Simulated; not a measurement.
All-electron atom: the lawrencium ion Lr33+ in [Xe] 4f14 5d2.

Calculated with a radial shooting solver on a logarithmic mesh with Libxc functionals: scalar-relativistic Kohn-Sham, BLYP, spin-polarised, spherical densities, finite nucleus; open shells are filled with parallel spins first (spin-orbit coupling, left out, can overturn this in heavy ions); Fermi nuclear charge, rms radius 5.95 fm (estimated from 0.836 A^(1/3) + 0.57 fm).

Energy parts (hartree):
part                       energy
total                 -37009.0309
kinetic                46122.2373
electron-nucleus      -93343.1801
Hartree                10752.7210
exchange-correlation    -540.8091

Orbitals (lengths in bohr, moments of r in powers of bohr; r(max) is where P^2 peaks):
| orbital | occ. | eigenvalue (hartree) | <r^4> | r(max) |
|---|---|---|---|---|
| 1s up | 1 | -5688.358 | 1.044e-07 | 0.006493 |
| 1s down | 1 | -5688.357 | 1.044e-07 | 0.006493 |
| 2s up | 1 | -1143.485 | 0.00001344 | 0.04015 |
| 2s down | 1 | -1143.455 | 0.00001344 | 0.04015 |
| 2p up | 3 | -913.6674 | 0.00001402 | 0.03566 |
| 2p down | 3 | -913.6409 | 0.00001402 | 0.03566 |
| 3s up | 1 | -326.1759 | 0.0004712 | 0.1147 |
| 3s down | 1 | -326.1625 | 0.0004711 | 0.1147 |
| 3p up | 3 | -263.8936 | 0.0006216 | 0.1205 |
| 3p down | 3 | -263.8793 | 0.0006216 | 0.1205 |
| 3d up | 5 | -219.2169 | 0.0004882 | 0.09908 |
| 3d down | 5 | -219.1941 | 0.0004882 | 0.09909 |
| 4s up | 1 | -114.3927 | 0.008819 | 0.2534 |
| 4s down | 1 | -114.3649 | 0.008817 | 0.2534 |
| 4p up | 3 | -93.96381 | 0.01295 | 0.2763 |
| 4p down | 3 | -93.93778 | 0.01294 | 0.2763 |
| 4d up | 5 | -76.83034 | 0.01543 | 0.2779 |
| 4d down | 5 | -76.79899 | 0.01540 | 0.2780 |
| 4f up | 7 | -60.01537 | 0.01420 | 0.2352 |
| 4f down | 7 | -59.98362 | 0.01415 | 0.2352 |
| 5s up | 1 | -52.08945 | 0.1126 | 0.5009 |
| 5s down | 1 | -51.95524 | 0.1121 | 0.5002 |
| 5p up | 3 | -44.72995 | 0.1677 | 0.5539 |
| 5p down | 3 | -44.57298 | 0.1674 | 0.5532 |
| 5d up | 2 | -37.93395 | 0.2306 | 0.5939 |
| 5d down | 0 | -37.77025 | 0.2309 | 0.5933 |

The highest occupied level is 5d up at -1032.2 eV. The density falls to 0.001 e/bohr^3 at r = 1.36 bohr. Spin moment in Bohr magnetons: 2. The spin density at the nucleus is -143.6 e/bohr^3 (1s -4.0, 2s -36.4, 3s 7.7, 4s 26.4, 5s -137.3). The electron density at the nucleus is 1.783e+07 e/bohr^3 (large components only). For comparison, the ionisation energy in NIST's Atomic Spectra Database is 1061 eV (theoretical). In exact Kohn-Sham theory the highest level is minus the ionisation energy, but local and semilocal functionals leave it too shallow, through self-interaction and a potential that decays too fast; potentials with the right tail come closer.

The calculation behind this took 0.27 s of wall time on one thread (processor not recorded).
